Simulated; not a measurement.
The numbers below are computed, except where a source is named.
Cu3+, 26 electrons, occupied as [Ne] 3s2 3p5 3d8 4p1 (not the ground configuration).

Code: a radial shooting solver on a logarithmic mesh with Libxc functionals. Model: scalar-relativistic Kohn-Sham, BLYP, spin-polarised, spherical densities, finite nucleus; open shells are filled with parallel spins first; Fermi nuclear charge, rms radius 3.8823 fm.

Energy parts (eV):
total: -44879.930
kinetic: 45553.680
electron-nucleus: -106607.199
Hartree: 17969.589
exchange-correlation: -1796.001

Orbitals (lengths in bohr, moments of r in powers of bohr):
[
 {"orbital": "1s up", "occ.": "1", "eigenvalue (eV)": "-8916.931", "<r^2>": "0.003656"},
 {"orbital": "1s down", "occ.": "1", "eigenvalue (eV)": "-8916.269", "<r^2>": "0.003655"},
 {"orbital": "2s up", "occ.": "1", "eigenvalue (eV)": "-1124.251", "<r^2>": "0.06531"},
 {"orbital": "2s down", "occ.": "1", "eigenvalue (eV)": "-1122.406", "<r^2>": "0.06518"},
 {"orbital": "2p up", "occ.": "3", "eigenvalue (eV)": "-979.2098", "<r^2>": "0.05226"},
 {"orbital": "2p down", "occ.": "3", "eigenvalue (eV)": "-977.4539", "<r^2>": "0.05215"},
 {"orbital": "3s up", "occ.": "1", "eigenvalue (eV)": "-173.5579", "<r^2>": "0.5607"},
 {"orbital": "3s down", "occ.": "1", "eigenvalue (eV)": "-169.1152", "<r^2>": "0.5659"},
 {"orbital": "3p up", "occ.": "3", "eigenvalue (eV)": "-130.4818", "<r^2>": "0.6151"},
 {"orbital": "3p down", "occ.": "2", "eigenvalue (eV)": "-126.1533", "<r^2>": "0.6236"},
 {"orbital": "3d up", "occ.": "5", "eigenvalue (eV)": "-60.6965", "<r^2>": "0.8114"},
 {"orbital": "3d down", "occ.": "3", "eigenvalue (eV)": "-56.7341", "<r^2>": "0.8470"},
 {"orbital": "4s up", "occ.": "0", "eigenvalue (eV)": "-39.1520", "<r^2>": "4.377"},
 {"orbital": "4s down", "occ.": "0", "eigenvalue (eV)": "-37.4905", "<r^2>": "4.477"},
 {"orbital": "4p up", "occ.": "1", "eigenvalue (eV)": "-29.9859", "<r^2>": "5.720"},
 {"orbital": "4p down", "occ.": "0", "eigenvalue (eV)": "-28.4782", "<r^2>": "5.918"},
 {"orbital": "4d up", "occ.": "0", "eigenvalue (eV)": "-17.6047", "<r^2>": "10.68"}
]

The highest occupied level is 4p up at -29.986 eV. The configuration is held as typed, so some empty levels lie below it. The density falls to 0.001 e/bohr^3 at r = 3.41 bohr. The spin density at the nucleus is -0.608 e/bohr^3 (1s -0.936, 2s -1.333, 3s 1.660). Summed over all electrons, <r^2> = 16.99 bohr^2, which gives a Langevin (diamagnetic) susceptibility term of -13.5 x 10^-6 cm^3/mol. The electron density at the nucleus is 2.242e+04 e/bohr^3 (large components only). Spin moment in Bohr magnetons: 4.

The run behind this took 0.19 s of wall time on one thread (processor not recorded).
